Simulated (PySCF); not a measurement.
A series of related compounds: Cu(NCMe)(SH), C₂H₄CuNS; Cu(NCMe)Cl (SMILES CC#[N]->[Cu][Cl]); SMILES C=[CH][Cu]<-[N]#CC, C₄H₆CuN; Cu(NCMe)Me (CC#[N]->[Cu][CH3], C₃H₆CuN); SMILES CC#[N]->[Cu][SiH3], C₂H₆CuNSi; `CC#[N]->[Cu][NH2]`, C₂H₅CuN₂; `CC#[N]->[Cu][C]#N`, C₃H₃CuN₂; `CC#[N]->[Cu][Se]C`, C₃H₆CuNSe; SMILES CC#[N]->[Cu][N]=C=S, C₃H₃CuN₂S; Cu(NCMe)H (SMILES [H][Cu]<-[N]#CC).

[PySCF 2.14.0 with density-fitted response routines: σ from GIAO-B3LYP/pcSseg-1 (pcSseg-2 on Cu); structure optimised with PBE0-D3(BJ)/def2-SVP; isolated molecule; one averaged value for each set of equivalent atoms; one computed conformer; non-relativistic Hamiltonian]

How does the 63Cu shielding change along the series?

Answers


```
       compound              change  σ (ppm)  HOMO–LUMO gap (eV)
   Cu(NCMe)(SH)     anion: Cl to SH      882                4.02
     Cu(NCMe)Cl                base      874                5.15
Cu(NCMe)(vinyl)  anion: Cl to vinyl      861                4.57
     Cu(NCMe)Me     anion: Cl to Me      801                4.54
 Cu(NCMe)(SiH3)   anion: Cl to SiH3     1221                4.66
  Cu(NCMe)(NH2)    anion: Cl to NH2      560                3.76
   Cu(NCMe)(CN)     anion: Cl to CN     1061                5.53
 Cu(NCMe)(SeMe)   anion: Cl to SeMe      975                3.45
  Cu(NCMe)(NCS)    anion: Cl to NCS      876                3.87
      Cu(NCMe)H      anion: Cl to H     1068                4.72
```

Relativistic effects, spin–orbit coupling among them, are left out; they matter for Se and for the light atoms bonded to it.

Cost: 10 timed runs behind this (B3LYP/pcSseg-1 Cu:pcSseg-2 NMR shielding; inputs of 8 to 12 atoms) took 9.4 to 38 s of wall time each (median 19 s), on one thread of various Arm Neoverse and Intel Xeon processors (where recorded). Some hosts were shared with other jobs.
